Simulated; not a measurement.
Isolated molecules relaxed with PBE0-D4/def2-TZVP; ΔE leaves out vibrations. CBS: MP2 limit from def2 TZ/QZ plus the TZ coupled-cluster correction, frozen cores. This one scheme is used for every species. DFT in def2-TZVPP. For Se outer-core shells are correlated without core-valence functions, which leaves a few kJ/mol of doubt a bond. Scalar relativity is left out up to krypton. One conformer a species, not always the lowest.

Reaction (ligand exchange at the Si–S bond): `CS[SiH](N)F` + H₂Se → `N[SiH](F)[SeH]` + CH₃SH

```
             level  ΔE (kJ/mol)  difference from CCSD(T)/CBS
           PBE0-D4          5.0                          1.4
           ωB97M-V          6.0                          2.4
            B2PLYP          4.1                          0.5
               PBE          4.1                          0.5
            r2SCAN          5.7                          2.1
              PBE0          3.1                         -0.5
     HF/def2-TZVPP          0.4                         -3.2
CCSD(T)/def2-TZVPP          4.6                          1.0
     HF/def2-QZVPP          0.3                         -3.3
    MP2/def2-QZVPP          3.4                         -0.2
       CCSD(T)/CBS          3.6                            0
```

Largest T1 diagnostic among the species: 0.011.

The D4 term adds +3.3 kJ/mol with B3LYP and +2.0 kJ/mol with PBE0; it sums over pairs of atoms, weighted by their polarisabilities, and B3LYP, whose exchange is more repulsive, gets the larger term. In def2-TZVPP, CCSD(T) changes the Hartree–Fock value by +4.2 kJ/mol (the triples alone add +1.3 kJ/mol) and MP2 changes it by +3.6 kJ/mol.

B3LYP here is the variant with VWN-RPA as its local correlation; programs differ in this.

CCSD(T)/CBS has its own doubt, a few kJ/mol and more with outer-core shells, so smaller differences from it don't rank the levels.

Wall-clock times of runs on species here (3 to 11 atoms): PBE0-D4/def2-TZVPP single point (4 runs), 0.35 to 3.6 s each; wB97M-V/def2-TZVPP single point (4 runs), 1.1 to 13 s each; PBE0-D4/def2-TZVP relaxation (4 runs), 2.7 to 40 s each; CCSD(T)/def2-TZVPP single point (4 runs), 1.4 s to 3.3 min each. They ran on 2 to 4 threads of various AMD EPYC, Arm Neoverse and Intel Xeon processors (where recorded). Some hosts were shared with other jobs. The program was a development build.
